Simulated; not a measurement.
Reaction (substitution at a C–C bond): `BC(F)CCl` + `O=CO` → `BC(F)OC=O` + `CCl`

Computed with an electronic-structure code on PBE0-D4/def2-TZVP structures; ΔE is electronic, products minus reactants. CCSD(T)/CBS is the MP2 limit (def2-TZVPP, def2-QZVPP) plus CCSD(T) − MP2 in def2-TZVPP, frozen cores. This one scheme is used for every species. DFT in def2-TZVPP. B3LYP here is the variant with VWN-RPA as its local correlation; programs differ in this. Each species was taken in one conformer, which may not be the lowest.

```csv
level,ΔE (kJ/mol)
B3LYP-D4,31.9
B2PLYP,32.4
MP2/def2-TZVPP,39.0
MP2/def2-QZVPP,40.5
```

(1) What does CCSD(T)/CBS give? (Best estimate.)

Largest T1 diagnostic among the species: 0.016.

Results:

(1) The calculation gave: +36.6 kJ/mol. The listed levels differ from it by -4.7, -4.2, 2.4, 3.9 kJ/mol.

In def2-TZVPP, CCSD(T) changes the Hartree–Fock value by +8.6 kJ/mol (the triples alone add −0.0 kJ/mol) and MP2 changes it by +13.7 kJ/mol.

CCSD(T)/CBS has its own doubt, a few kJ/mol and more with outer-core shells, so smaller differences from it don't rank the levels.

Wall times of runs on species here: CCSD(T)/def2-QZVPP single point (2 runs), 28 s to 8 min each. They ran on 2 threads of AMD EPYC (where recorded). Some shared hosts; development build.
